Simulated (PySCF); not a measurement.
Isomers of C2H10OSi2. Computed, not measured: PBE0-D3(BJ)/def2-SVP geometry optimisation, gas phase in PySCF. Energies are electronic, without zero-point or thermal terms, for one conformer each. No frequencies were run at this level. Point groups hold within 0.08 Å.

Question: Rank from lowest to highest electronic energy at this level (kJ/mol).
A. `[CH3:1][O:2][CH2:3][SiH2:4][SiH3:5]` with C1–O2–C3–Si4 -179°, O2–C3–Si4–Si5 44°
B. `[OH:1][SiH2:2][CH2:3][CH2:4][SiH3:5]` with H–O1–Si2–C3 175°, O1–Si2–C3–C4 -58°, Si2–C3–C4–Si5 177°
C. `[CH3:1][CH2:2][O:3][SiH2:4][SiH3:5]` with C1–C2–O3–Si4 179°, C2–O3–Si4–Si5 -179°
D. `[CH3:1][CH2:2][SiH2:3][O:4][SiH3:5]` with C1–C2–Si3–O4 59°, C2–Si3–O4–Si5 48°
E. `[CH3:1][SiH:2]([CH3:3])[SiH2:4][OH:5]` with C1–Si2–Si4–O5 60°, Si2–Si4–O5–H 180°
F. `[OH:1][CH2:2][CH:3]([SiH3:4])[SiH3:5]` with H–O1–C2–C3 63°, O1–C2–C3–Si4 43°

Answer: D (0.0), E (51.0), B (98.3), C (149.9), F (232.8), A (275.4).

As drawn, the lowest has an Si–O bond, which the highest lacks; the highest has an Si–Si bond, which the lowest lacks.

| SMILES | E (Eh) | E rel (kJ/mol) | dipole (D) | point group | A, B, C (MHz) |
| --- | --- | --- | --- | --- | --- |
| CC[SiH2]O[SiH3] | -735.79455 | 0.0 | 1.14 | C1 | 4628, 1687, 1368 |
| C[SiH](C)[SiH2]O | -735.77511 | 51.0 | 0.69 | Cs | 3789, 1825, 1632 |
| O[SiH2]CC[SiH3] | -735.75711 | 98.3 | 1.56 | C1 | 8246, 1111, 1040 |
| CCO[SiH2][SiH3] | -735.73743 | 149.9 | 1.12 | – | 7756, 1183, 1066 |
| OCC([SiH3])[SiH3] | -735.70588 | 232.8 | 1.84 | C1 | 3531, 2145, 1435 |
| COC[SiH2][SiH3] | -735.68966 | 275.4 | 1.82 | C1 | 4558, 1601, 1262 |

Cost: 6 timed runs behind this (PBE0-D3(BJ)/def2-SVP geometry optimisation; inputs of 15 atoms) needed 38 to 89 s of wall time each (median 42 s), on one thread of various Arm Neoverse and Intel Xeon processors (where recorded). Some hosts were shared, so the times are rough.
